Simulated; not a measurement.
Correlation energies from several functionals, in hartree. Species: Hf4+ [Xe] 4f14; Lr2+ [Rn] 5f14 7s1; Po+ [Hg] 6p3. All-electron calculation, non-relativistic Kohn-Sham, LDA (Slater exchange, Perdew-Wang correlation), spin-polarised, spherical densities, point nucleus. Program: a radial shooting solver on a logarithmic mesh with Libxc functionals. Every spin shell is full or empty, so the densities are truly spherical. Functionals are evaluated on that one density, not self-consistently.

functional,Hf4+,Lr2+,Po+
PW92,-7.1720,-11.006,-8.6983
VWN5,-7.2021,-11.049,-8.7338
PZ,-7.1764,-11.020,-8.7046
Wigner,-3.7061,-5.4798,-4.4293
Chachiyo,-7.0930,-10.897,-8.6037
PBE,-4.1578,-6.6297,-5.1294
PBEsol,-4.6644,-7.3765,-5.7397
PW91,-4.4726,-7.0911,-5.5028
OP (B88),-3.6661,-5.5732,-4.4156
TPSS,-4.1575,-6.6245,-5.1249
r2SCAN,-4.2214,-6.7034,-5.1792
B95,-5.1870,-8.3101,-6.3716

Timing: 3 timed runs behind this took 0.4 to 0.55 s of wall time each, on one thread (processor not recorded).
